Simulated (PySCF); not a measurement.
Ga(H)2(F)(MeCN) (C2H5FGaN), SMILES CC#N.[F][GaH2] (of its parts, which are bonded in the computed structure), neutral, multiplicity 1.

Coordinates come from a ωB97X-D3(BJ)/def2-SVP optimisation. The structure was generated by enumeration; whether it is a known compound was not checked.

The numbers are results of r2SCAN/def2-TZVP in PySCF, not measurements.

Isolated molecule, no solvent.

```yaml
total_energy: -2158.66595 hartree
highest_occupied_level: -6.52 eV
lowest_empty_level: -1.53 eV
orbital_gap: 4.99 eV
dipole_moment: 8.13 D
quadrupole, principal values (traceless, Buckingham form, about the centre of nuclear charge): -14.17, -9.55, 23.72 D·Å
mean_static_polarisability: 59.0 bohr³ (8.75 Å³)
polarisability_principal_values: 47.3, 51.3, 78.5 bohr³
```
